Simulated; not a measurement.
Coupled-cluster diagnostics for B₄F⁻.

Geometry of the singlet (PBE-D4/def2-SVPD):

| atom | x (Å) | y (Å) | z (Å) |
| --- | --- | --- | --- |
| B1 | 0.357 | -0.582 | -0.439 |
| B2 | -0.162 | -0.073 | 1.013 |
| B3 | -0.816 | 1.332 | 1.005 |
| B4 | -0.337 | 0.886 | -0.399 |
| F5 | 0.958 | -1.563 | -1.180 |

Correlated methods freeze 5 core orbitals. The geometry of the singlet was relaxed on an unsound state (restricted singlet, unstable towards broken spin symmetry at other levels and untested here). At PBE0-D4/def2-TZVPD a broken-symmetry singlet of charge -1 lies 2.83 eV below the quintet, each at its own geometry. The structure comes from a short search, and lower isomers may exist.

Geometry of the charge -1 quintet (PBE-D4/def2-SVPD):

```xyz
5

B    -0.465   -0.527    0.638
B    -0.257    0.932   -0.196
B     1.239    1.327   -0.790
B     0.916   -0.221   -0.294
F    -1.432   -1.511    0.643
```

**Question.** Estimate the CCSD(T) correlation energy, the shares of MP2 and (T), T1 and the reference's ⟨S²⟩ for: charge -1, singlet, own geometry in def2-TZVPPD; charge -1, quintet, own geometry in def2-TZVPPD; and the rough time on 4 threads of Arm Neoverse V1 on a shared host.

**Answer.** 
```tsv
state	basis	correlation (eV)	MP2 share (%)	(T) share (%)	T1	⟨S²⟩ (pure)	wall time	remarks
charge -1, singlet, own geometry	def2-TZVPPD	-19.172	92.9	6.0	0.023	0.00 (0.00)	29 s	large T1 (0.023), restricted SCF unstable
charge -1, quintet, own geometry	def2-TZVPPD	-17.835	91.8	5.7	0.030	6.13 (6.00)	40 s	spin-contaminated (⟨S²⟩ 6.13)
```
Customary marks for T1 are 0.02 (closed shells), 0.045 (open shells) and about 0.05 (3d metals). T1 exceeds 0.02 in 2 of 2 rows and 0.045 in 0; the higher it lies, the less the single-reference result can be trusted.
